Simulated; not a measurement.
## Nudged elastic band run: B$_{9}$HN$_{10}$

Input file:

```yaml
crystal:
  lattice:
    - [7.53, 0.0, 0.0]
    - [-3.765, 6.521171, 0.0]
    - [0.0, 0.0, 11.0]
  atoms:
    - { symbol: B, position: [0.00719701, -0.00245887, 0.09091461] }
    - { symbol: "N", position: [0.22491861, 0.10185226, 0.0811831] }
    - { symbol: B, position: [0.00255066, 0.32386329, 0.08979415] }
    - { symbol: "N", position: [0.22363751, 0.43407585, 0.08810519] }
    - { symbol: B, position: [0.00759493, 0.65393703, 0.09324902] }
    - { symbol: "N", position: [0.22530792, 0.76771154, 0.08337095] }
    - { symbol: B, position: [0.33624045, -0.00963733, 0.08307407] }
    - { symbol: "N", position: [0.55721153, 0.10108285, 0.08477942] }
    - { symbol: B, position: [0.33689238, 0.32452711, 0.08539258] }
    - { symbol: "N", position: [0.55479972, 0.43093823, 0.0918306] }
    - { symbol: B, position: [0.3367626, 0.65688215, 0.08719324] }
    - { symbol: "N", position: [0.55503813, 0.76881731, 0.0944763] }
    - { symbol: B, position: [0.66621218, -0.01192439, 0.09029492] }
    - { symbol: "N", position: [0.89081056, 0.10089349, 0.09243386] }
    - { symbol: B, position: [0.66677792, 0.32362776, 0.08977932] }
    - { symbol: "N", position: [0.89108309, 0.43448165, 0.09122368] }
    - { symbol: B, position: [0.65979677, 0.65180374, 0.12426243] }
    - { symbol: "N", position: [0.90106428, 0.77289242, 0.10876578] }
    - { symbol: "N", position: [0.7976468, 0.7108471, 0.23289939] }
    - { symbol: H, position: [0.82393896, 0.84589911, 0.27243209] }
basis:
  ecutwfc: 420.0
kpoints:
  mp_grid: { grid: [2, 2, 1] }
hamiltonian:
  xc: lda
scf:
  occupations: { method: fermi_dirac, width: 0.02 }
  lower_state_search: "off"
neb:
  images: 5
  f_tol: 0.05
  initial_path: idpp
  max_iterations: 47
  optimiser: lbfgs
  final_atoms:
    - { symbol: B, position: [0.01829554, 0.00569076, 0.10950798] }
    - { symbol: "N", position: [0.24154908, 0.1197843, 0.09038361] }
    - { symbol: B, position: [0.01463313, 0.34019872, 0.10398791] }
    - { symbol: "N", position: [0.23732053, 0.45154929, 0.0951549] }
    - { symbol: B, position: [0.0182274, 0.67831377, 0.10920567] }
    - { symbol: "N", position: [0.24151065, 0.78752748, 0.09033327] }
    - { symbol: B, position: [0.35205162, 0.00891983, 0.08746982] }
    - { symbol: "N", position: [0.5743992, 0.12009339, 0.08755334] }
    - { symbol: B, position: [0.34639552, 0.33842835, 0.08827538] }
    - { symbol: "N", position: [0.56960063, 0.45042891, 0.08080763] }
    - { symbol: B, position: [0.34639649, 0.67373276, 0.08832267] }
    - { symbol: "N", position: [0.56961646, 0.78493614, 0.08094869] }
    - { symbol: B, position: [0.68476399, 0.00896552, 0.09137371] }
    - { symbol: "N", position: [0.90416345, 0.11790867, 0.1062439] }
    - { symbol: B, position: [0.68473939, 0.34156283, 0.091275] }
    - { symbol: "N", position: [0.90416395, 0.45205097, 0.10612226] }
    - { symbol: B, position: [0.66947195, 0.66761112, 0.07187004] }
    - { symbol: "N", position: [0.89721356, 0.78144397, 0.06882152] }
    - { symbol: "N", position: [0.95941844, 0.81287621, 0.20335176] }
    - { symbol: H, position: [0.8280394, 0.74747527, 0.25535457] }
  order_check: true
```

Launched with:

```bash
$ dft run input.yaml --threads 1 --pin off --max-ram 3072MiB --backend cpu --events-out ev --progress --plain --runs-dir out
```

Output, in part (warnings, iteration lines):

```
NEB end point (image 0): max|allowed force component| = 2.160e-2 eV/Å (the criterion of neb.relax_end_points is 1.000e-2)
NEB end point (image 6): max|allowed force component| = 1.230e-2 eV/Å (the criterion of neb.relax_end_points is 1.000e-2)
NEB iter   1: max|band force component| = 2.376e0 eV/Å  barrier→ = 1.3629 eV  barrier← = 1.0996 eV  Δτ_max = 0.0358 Å  (56 SCF iters)
NEB iter   2: max|band force component| = 1.401e0 eV/Å  barrier→ = 1.1759 eV  barrier← = 0.9126 eV  Δτ_max = 0.0390 Å  (35 SCF iters)
NEB iter   3: max|band force component| = 5.941e-1 eV/Å  barrier→ = 1.0868 eV  barrier← = 0.8235 eV  Δτ_max = 0.0391 Å  (35 SCF iters)
NEB iter   4: max|band force component| = 6.470e-1 eV/Å  barrier→ = 1.0391 eV  barrier← = 0.7758 eV  Δτ_max = 0.0102 Å  (35 SCF iters)
NEB iter   5: max|band force component| = 4.612e-1 eV/Å  barrier→ = 1.0263 eV  barrier← = 0.7630 eV  CI = image 3  Δτ_max = 0.0066 Å  (30 SCF iters)
NEB iter   6: max|band force component| = 4.308e-1 eV/Å  barrier→ = 1.0233 eV  barrier← = 0.7600 eV  CI = image 3  Δτ_max = 0.0714 Å  (29 SCF iters)
NEB iter   7: max|band force component| = 3.663e-1 eV/Å  barrier→ = 1.0137 eV  barrier← = 0.7505 eV  CI = image 3  Δτ_max = 0.0763 Å  (35 SCF iters)
NEB iter   8: max|band force component| = 8.630e-1 eV/Å  barrier→ = 1.0164 eV  barrier← = 0.7532 eV  CI = image 3  Δτ_max = 0.0132 Å  (35 SCF iters)
[... lines left out ...]
NEB iter  47: max|band force component| = 5.252e-1 eV/Å  barrier→ = 0.5916 eV  barrier← = 0.3283 eV  CI = image 3  Δτ_max = 0.0090 Å  (26 SCF iters)
Error: NEB band did not converge after 47 iterations: max|band force component| = 5.25e-1 eV/Å (threshold 5.0e-2); raise `neb.max_iterations` in a new run, which can start from the last band evaluated (`neb.initial_path`, with `crystal.atoms` and `neb.final_atoms` set to its first and last images), …
```

It did not converge within its limit. The band didn't meet its force threshold, so its energies are provisional: the largest band force was still 0.53 eV/Å, and over the last iterations the top stayed at 0.60 eV. Inner images lie below an end point, which means an intermediate or an end that isn't the lowest structure nearby. Limits of this set-up: slab without dipole correction, open-shell adsorbate without spin.

Final band (atoms are numbered from 1 in the order of the input):

| image | path coordinate (Å) | energy (eV) | B17–N19 (Å) | B1–N19 (Å) | B5–N19 (Å) |
| --- | --- | --- | --- | --- | --- |
| 0 | 0.00 | 0.00 | 1.50 | 2.49 | 2.39 |
| 1 | 0.50 | 0.14 | 1.53 | 2.44 | 2.13 |
| 2 | 1.03 | 0.39 | 1.78 | 2.41 | 1.65 |
| 3 | 1.58 | 0.59 | 2.27 | 2.27 | 1.48 |
| 4 | 2.21 | 0.37 | 2.41 | 1.71 | 1.71 |
| 5 | 2.88 | 0.18 | 2.43 | 1.51 | 2.23 |
| 6 | 3.59 | 0.26 | 2.38 | 1.65 | 1.66 |

Run time: 23 min on 1 thread of Arm Neoverse V1 (shared host), peak memory 0.85 GiB.
